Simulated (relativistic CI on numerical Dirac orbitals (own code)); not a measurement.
**One change at a time: Ra LXI**

Base calculation: Dirac-Coulomb-Breit CI, separate exchange-only KLI orbitals for each configuration, a model potential for QED, unscaled Slater integrals.

Configurations in the expansion (outside the closed core [Ne]): 3s2 3p6 3d10, 3s2 3p6 3d9 4s, 3s2 3p6 3d9 4p, 3s2 3p6 3d9 4d, 3s2 3p5 3d10 4s, 3s2 3p6 3d9 4f, 3s2 3p5 3d10 4p, 3s2 3p6 3d8 4s2, 3s2 3p5 3d10 4d, 3s2 3p6 3d8 4s 4p, 3s 3p6 3d10 4s, 3s2 3p6 3d9 5s, 3s2 3p5 3d10 4f, 3s2 3p6 3d8 4p2, 3s2 3p6 3d8 4s 4d, 3s2 3p6 3d9 5p, 3s2 3p5 3d9 4s2, 3s 3p6 3d10 4p, 3s2 3p6 3d8 4p 4d, 3s2 3p6 3d9 5d, 3s2 3p6 3d9 5f, 3s2 3p5 3d9 4s 4p, 3s2 3p6 3d9 5g, 3s2 3p6 3d8 4d2, 3s 3p6 3d10 4d, 3s2 3p5 3d9 4p2, 3s2 3p5 3d9 4s 4d, 3s 3p6 3d9 4s2, 3s2 3p4 3d10 4s2, 3s 3p6 3d10 4f, 3s2 3p5 3d10 5s, 3s2 3p6 3d9 6s, 3s2 3p5 3d9 4p 4d, 3s2 3p6 3d9 6p, 3s2 3p5 3d10 5p, 3s2 3p6 3d9 6d. Levels of other configurations are missing.

The lowest level and the first level of each name with at least 55 % of one term (blank where a level has no safe partner in the second run):

```
                Level  Base (eV)  Shift (eV)
    3s2 3p6 3d10 1S_0       0.00        0.00
  3s2 3p6 3d9 4s 3D_3    2428.63       -0.92
  3s2 3p6 3d9 4s 1D_2    2431.13       -0.92
  3s2 3p6 3d9 4s 3D_1    2581.89       -0.99
  3s2 3p6 3d9 4s 3D_2    2583.37       -1.07
 3s2 3p6 3d9 4p 3F°_2    2714.62       -1.13
 3s2 3p6 3d9 4p 3F°_4    2819.54       -1.08
 3s2 3p6 3d9 4p 1P°_1    2823.34       -0.18
 3s2 3p6 3d9 4p 3D°_3    2826.22       -1.24
 3s2 3p6 3d9 4p 3P°_0    2968.89       -0.78
  3s2 3p6 3d9 4d 1P_1    3063.81       -0.46
  3s2 3p6 3d9 4d 3G_5    3066.01       -1.24
  3s2 3p6 3d9 4d 3D_3    3071.34       -1.09
3s2 3p5 3d10 4s 3P°_2    3072.74       -2.54
  3s2 3p6 3d9 4d 3F_4    3073.76       -1.30
3s2 3p5 3d10 4s 1P°_1    3077.11       -2.28
  3s2 3p6 3d9 4d 3P_0    3100.48       +0.20
  3s2 3p6 3d9 4d 3G_3    3166.17       -1.30
  3s2 3p6 3d9 4d 3F_2    3173.47       -0.84
  3s2 3p6 3d9 4d 1S_0    3215.24       +6.42
 3s2 3p6 3d9 4f 3P°_0    3259.19       -0.95
 3s2 3p6 3d9 4f 3P°_1    3263.69       -1.11
```

At this charge energies of transitions that change n are usually good to better than 1 %, and those within a shell (Δn = 0) to a few per cent.

Q: One thing was changed in a second run, which moved the levels as shown. Which?
A. non-relativistic limit
B. QED terms removed
C. Breit term removed
D. P86 correlation estimate
E. configuration mixing switched off

A: E. Configuration mixing switched off. Without mixing, levels that were pushed by configurations of the same parity and J return to their single-configuration places.

LS names give the leading component of a level, which can be under half, so a name can repeat, a term be missing and a line seem to break the LS rules.

Cost: of two timed runs behind this, the shorter took 4.5 s of wall time and the longer 4.6 s, on one thread (processor not recorded).
